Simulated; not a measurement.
Program: an electronic-structure code.

The input (input.yaml):

```yaml
crystal:
  periodic: [false, false, false]
  atoms:
    - { symbol: C, position_ang: [-0.108375, 0.195727, -1.435964] }
    - { symbol: Si, position_ang: [0.275885, -0.558632, 0.216337] }
    - { symbol: C, position_ang: [-0.387354, 0.169924, 1.798796] }
    - { symbol: S, position_ang: [1.139176, 0.820411, 1.835511] }
    - { symbol: H, position_ang: [-0.906556, -0.412563, -1.914575] }
    - { symbol: H, position_ang: [-0.457679, 1.241108, -1.335339] }
    - { symbol: H, position_ang: [0.793692, 0.155622, -2.080812] }
    - { symbol: H, position_ang: [0.84534, -1.931059, 0.375966] }
    - { symbol: H, position_ang: [-1.194127, 0.319473, 2.540071] }
total_charge: 1
basis:
  gaussian: { orbitals: cc-pVDZ }
hamiltonian:
  xc: pbe
neb:
  order_check: false
  images: 2
  f_tol: 0.05
  max_iterations: 8
  initial_path: idpp
  climbing: false
  final_atoms:
    - { symbol: C, position_ang: [-0.10862655, 0.19742528, -1.43684142] }
    - { symbol: Si, position_ang: [0.0882705, -0.61153731, 0.22196172] }
    - { symbol: C, position_ang: [-0.22191055, 0.31752794, 1.80782327] }
    - { symbol: S, position_ang: [1.43361923, 0.42701125, 1.76567962] }
    - { symbol: H, position_ang: [0.67417113, -0.18111746, -2.12614505] }
    - { symbol: H, position_ang: [-1.10205383, -0.09081822, -1.84493682] }
    - { symbol: H, position_ang: [-0.04996191, 1.30043843, -1.36480774] }
    - { symbol: H, position_ang: [0.18579181, -2.09164627, 0.40021481] }
    - { symbol: H, position_ang: [-0.89929783, 0.73272737, 2.5770426] }
  optimiser: cg
```

Command:

```bash
$ dft run input.yaml --threads 1 --pin off --max-ram 2048MiB --backend cpu --events-out ev --progress --plain --runs-dir out
```

Problem. What does the program answer?

Solution. The program refused the input.

```
Error: YAML parse error: error: line 35 column 14: unknown variant `cg`, expected one of quadratic_models, fire, lbfgs
  --> <input>:35:14
   |
33 |     - { symbol: H, position_ang: [0.18579181, -2.09164627, 0.40021481] }
34 |     - { symbol: H, position_ang: [-0.89929783, 0.73272737, 2.5770426] }
35 |   optimiser: cg
   |              ^ unknown variant `cg`, expected one of quadratic_models, fire, lbfgs
```

Run time: the PBE/cc-pVDZ path search behind this (9 atoms in its input) lasted 0.04 s of wall time on one thread of Intel Xeon at 2.7 GHz. The host was shared, and the program was a development build.
